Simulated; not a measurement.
Consider the cleavage of the Si–Si bond: `FC1(F)C[SiH]1[SiH3]` + `NC(N)(F)F` → `NC(F)(F)N[SiH3]` + `FC1(F)C[SiH2]1`.

Program: an electronic-structure code. Geometries: PBE0-D4/def2-TZVP. ΔE: electronic, gas phase. CCSD(T)/CBS is the MP2 limit (def2-TZVPP, def2-QZVPP) plus CCSD(T) − MP2 in def2-TZVPP, frozen cores. DFT in def2-TZVPP. B3LYP here is the variant with VWN-RPA as its local correlation; programs differ in this. Each species was taken in one conformer, which may not be the lowest.

CCSD(T)/CBS gives -0.33 eV.

Another level gave -0.35 eV. Which?
A. HF/def2-TZVPP
B. B3LYP/def2-TZVPP
C. SCS-MP2/def2-TZVPP
D. CCSD/def2-TZVPP

D. CCSD/def2-TZVPP -0.35, HF/def2-TZVPP -0.47, B3LYP -0.30, SCS-MP2/def2-TZVPP -0.42 eV.

Largest T1 diagnostic among the species: 0.014.

From PBE to PBE0 (25 % exact exchange), in def2-TZVPP and without D4, ΔE moves by −0.06 eV. In def2-TZVPP, CCSD(T) changes the Hartree–Fock value by +0.14 eV (the triples alone add +0.03 eV) and MP2 changes it by +0.07 eV.

CCSD(T)/CBS has its own doubt, a few kJ/mol and more with outer-core shells, so smaller differences from it don't rank the levels.

Wall times of runs on species here: CCSD(T)/def2-TZVPP single point (4 runs), 4.5 s to 7.5 min each. They ran on 2 to 4 threads of various AMD EPYC, Arm Neoverse and Intel Xeon processors, plus one NVIDIA H100 GPU for one of the runs. Shared hosts and GPUs; development build.
